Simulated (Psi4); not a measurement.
The Psi4 input:
```
memory 2 GB

molecule mol {
1 1
C    -0.000000   -0.000000   -0.171462
H     0.000000    0.000000    1.028772
}

set {
  basis def2-tzvpd
  reference rks
}

energy('m06-2x')
print_variables()
```

Question: What does this run give for the nuclear repulsion energy, number of basis functions, total energy?

Answer: 
The nuclear repulsion energy is 2.6454 Eh and the number of basis functions is 46. The total energy is -38.0781 Eh.
